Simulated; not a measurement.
Harmonic frequencies (cm⁻¹) at PBE0-D4/def2-TZVP from the program: 21, 54, 120, 161, 266, 431, 482, 553, 613, 641, 676, 785, 844, 862, 873, 1169, 1312, 1922, 2177, 2191, 2212.

Each molecule was computed in one conformer, which needn't be the lowest.

**Question.** Which molecule is it?
A. `FC(=C=S)[O][GeH3]`
B. `BO[SiH2]N`
C. `OC1(O)N=C1F`
D. `FB1COB1F`

**Answer.** A.

Wall times of runs on species here: PBE0-D4/def2-TZVP vibrational analysis (4 runs), 87 s to 3.2 min each. They ran on 2 to 4 threads of various Arm Neoverse and Intel Xeon processors. Shared hosts; development build.
